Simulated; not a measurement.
Values are calculated unless marked as measured or tabulated.
The molybdenum ion Mo2+, 40 electrons, occupied as [Kr] 4d4. Level of theory: scalar-relativistic Kohn-Sham, r2SCAN, spin-unpolarised, spherical densities, finite nucleus; meta-GGA in the generalised Kohn-Sham scheme; Fermi nuclear charge, rms radius 4.4091 fm (a radial shooting solver on a logarithmic mesh with Libxc functionals).

Normalised radial functions P(r) = r R(r), r in bohr:

```
   r/bohr * 3s, o 4s, + 5s (the largest magnitude, 1.69, reaches the edge; | marks zero, & curves that meet)
  0.00331                             |+o *
 0.004451                             |+o  *
 0.005936                             |+o   *
 0.007917                             |+ o   *
  0.01064                             |+ o    *
   0.0142                             |+  o    *
  0.01909                             |+  o    *
  0.02546                             |+ o    *
  0.03395                             |+o  *
  0.04565                             &
  0.06089                      *   o +|
  0.08186                *       o  + |
   0.1092              *        o   + |
   0.1456                   *     o  +|
   0.1958                             |+o*
   0.2611                             |  +    o         *
   0.3483                             |  +     o                 *
   0.4683                             |+ o                     *
   0.6245                     o    +  |              *
   0.8397             o         +     |     *
     1.12            o             +  |*
    1.494                  o          *  +
    2.008                        o    *        +
    2.679                            o*          +
    3.573                             &        +
    4.803                             &   +
    6.406                             &+
    8.613                             &
    11.49                             &
```

3s: eigenvalue -503.67 eV, 2 radial nodes at r = 0.0449, 0.187 bohr, <r> = 0.428 bohr, 90 % of the charge inside 0.632 bohr. 4s: eigenvalue -84.579 eV, 3 radial nodes at r = 0.0446, 0.179, 0.512 bohr, <r> = 1.11 bohr, 90 % of the charge inside 1.61 bohr. 5s (empty): eigenvalue -17.007 eV, 4 radial nodes at r = 0.0445, 0.178, 0.497, 1.32 bohr, <r> = 2.96 bohr, 90 % of the charge inside 4.27 bohr.

Timing: the run behind this took 0.08 s on one thread (processor not recorded).
